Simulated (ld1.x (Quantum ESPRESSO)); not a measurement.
## Pseudopotential generation for Sb (Z = 51): PAW, PBE, scalar-relativistic.

| Item | Value |
| --- | --- |
| Element | Sb |
| Generator | ld1.x (Quantum ESPRESSO) 7.5 |
| Type | PAW |
| Functional | PBE |
| Relativity | scalar-relativistic |
| Frozen core | [Kr] |
| Valence charge | 15 |
| Reference configuration | 4d10 5s1.5 5p3.5 |
| Partial waves | 5s (bound): rcut 2.00, rcutus 2.20 bohr; 5s channel at 3.25 Ry: rcut 2.00, rcutus 2.20 bohr; 5p (bound): rcut 1.75, rcutus 2.10 bohr; 5p channel at 0.9 Ry: rcut 1.75, rcutus 2.10 bohr; 4d (bound): rcut 1.15, rcutus 1.25 bohr; 4d channel at -2.1 Ry: rcut 1.15, rcutus 1.25 bohr |
| Local potential | all-electron potential smoothed inside 1.00 bohr (lloc = -1) |
| Core correction | Bessel-smoothed model core inside 0.75 bohr |
| Augmentation charge | BESSEL, radius 0.90 bohr |

All-electron outer shells of the reference configuration (PBE, scalar-relativistic, ld1.x):

```csv
shell,level (eV),outermost node (bohr),outermost maximum (bohr)
4s,-149.58,0.39,0.73
4p,-102.53,0.39,0.76
4d,-34.22,0.38,0.84
5s,-13.24,0.95,1.88
5p,-5.12,1.04,2.32
```

Results:

| Item | Value |
| --- | --- |
| Ghost test | ghost state, extra bound levels that the all-electron valence spectrum of the same l lacks: p at -179.2 eV (s not tested); a true bound ghost makes a file unfit for plane-wave use (spherical-Bessel basis up to 400 Ry, 20 bohr box) |
| Largest excitation error | +25 meV (all-electron minus pseudo) for 4d10 5s0 5p5, out of 7 test configurations |
| Lowest eigenvalue of the overlap operator | -0.33 (s channel); it is negative, so in a basis up to 400 Ry S is not positive definite and the file is unfit for use |

Note: ghost state, extra bound levels that the all-electron valence spectrum of the same l lacks: p at -179.2 eV (s not tested). A true bound ghost makes a file unfit for plane-wave use. Its overlap operator is not positive definite in a basis up to 400 Ry (lowest eigenvalue s -0.33), so the file is unfit for use: the generalised eigenproblem breaks down once the basis is large enough, and its test numbers describe a broken file.

Generation and tests took about 3.5 s on one core of a shared server CPU.
